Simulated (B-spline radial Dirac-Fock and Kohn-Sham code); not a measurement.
**EELS cross sections of the Fr O1 edge**

System: neutral francium, [Rn] 7s1. Level of theory: the first Born approximation with generalised oscillator strengths from a Dirac-Hartree-Slater potential (longitudinal and transverse terms; continuum final states only, so no white lines or fine structure); a radial B-spline solver. The edge is taken at 234.0 eV (tabulated value).

Input file task.json (cfg lists n, l and occupation; rrms is the nuclear radius in fm):

```json
{"items": [{
  "Z": 87,
  "q": 0,
  "cfg": [[1, 0, 2], [2, 0, 2], [2, 1, 6], [3, 0, 2], [3, 1, 6], [3, 2, 10], [4, 0, 2], [4, 1, 6], [4, 2, 10], [4, 3, 14], [5, 0, 2], [5, 1, 6], [5, 2, 10], [6, 0, 2], [6, 1, 6], [7, 0, 1]],
  "A": 223,
  "rrms": 5.6951,
  "do": "eels",
  "beams": [[60, 10], [60, 20], [60, 50], [60, 100], [80, 5], [80, 20], [100, 100], [120, 10], [120, 20], [120, 50], [200, 5], [200, 10], [300, 5], [300, 50]],
  "edges": {"O1": 234.0}
}]}
```

Launch: `python xray2_run.py task.json out`

Generalised oscillator strength df/dE of the whole subshell in 10⁻³ per eV, against momentum transfer:

```csv
q (1/a₀),15 eV above,100 eV above,125 eV above,150 eV above
0.0400,0.534,0.455,0.434,0.413
0.0527,0.534,0.455,0.434,0.413
0.0695,0.534,0.455,0.434,0.413
0.0916,0.535,0.455,0.434,0.413
0.121,0.536,0.455,0.434,0.413
0.159,0.539,0.455,0.434,0.413
0.210,0.543,0.455,0.434,0.413
0.277,0.550,0.456,0.434,0.414
0.365,0.562,0.456,0.435,0.414
0.481,0.589,0.458,0.436,0.415
0.634,0.652,0.462,0.438,0.417
0.836,0.804,0.474,0.445,0.421
1.10,1.17,0.511,0.465,0.433
1.45,2.03,0.630,0.534,0.473
1.91,3.77,1.02,0.777,0.620
2.52,6.36,2.13,1.58,1.16
3.33,7.91,4.30,3.52,2.75
4.39,5.52,5.46,5.30,4.85
5.78,1.44,2.72,3.23,3.57
7.62,0.0569,0.317,0.477,0.645
10.0,0.00262,0.00778,0.0127,0.0192
13.2,0.00515,0.00576,0.00611,0.00645
17.5,0.00260,0.00278,0.00304,0.00333
23.0,4.23e-05,5.46e-05,6.14e-05,6.87e-05
30.3,9.58e-05,0.000101,0.000109,0.000116
40.0,1.33e-05,1.54e-05,1.67e-05,1.80e-05
```

As q goes to zero the values tend to the optical oscillator strength. At 150 eV above the edge the largest value on this grid is at q = 4.39 per a₀; a free electron at rest would take up the loss of 384 eV at q = 5.31 per a₀, where the Bethe ridge forms once the loss is well above the edge energy.

Values without a named source are computed, but for edge energies of neutral atoms, which are taken from tables.
